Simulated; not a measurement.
At9+, configuration [Xe] 4f14 5d8. All-electron calculation, scalar-relativistic Kohn-Sham, BLYP, spin-polarised, spherical densities, finite nucleus; open shells are filled with parallel spins first (spin-orbit coupling, left out, can overturn this in heavy ions); Fermi nuclear charge, rms radius 5.5391 fm. Program: a radial shooting solver on a logarithmic mesh with Libxc functionals.

Radial electron density D(r) = 4 pi r^2 rho(r):

```
   r/bohr * D(r) (the largest magnitude, 163, reaches the edge; | marks zero)
0.0007777 |  *
 0.001029 |    *
 0.001351 |       *
 0.001773 |          *
 0.002327 |              *
 0.003079 |                   *
 0.004042 |                         *
 0.005305 |                                *
 0.007019 |                                     *
 0.009213 |                                       *
  0.01209 |                                       *
  0.01587 |                                    *
    0.021 |                                   *
  0.02757 |                                        *
  0.03618 |                                                 *
  0.04788 |                                                      *
  0.06284 |                                                *
  0.08249 |                                          *
   0.1083 |                                               *
   0.1433 |                                                  *
    0.188 |                                    *
   0.2468 |                             *
   0.3266 |                                   *
   0.4286 |                           *
   0.5626 |             *
   0.7385 |         *
   0.9771 |      *
    1.283 |  *
    1.684 |*
    2.228 *
    2.924 *
```

D(r) has 4 maxima, at r = 0.00998, 0.0471, 0.131, 0.332 bohr, and minima at 0.0195, 0.0838, 0.237 bohr, inside which lie 1.86, 10.93, 30.12 electrons.

Run time: the calculation behind this needed 0.28 s (wall time) on one thread (processor not recorded).
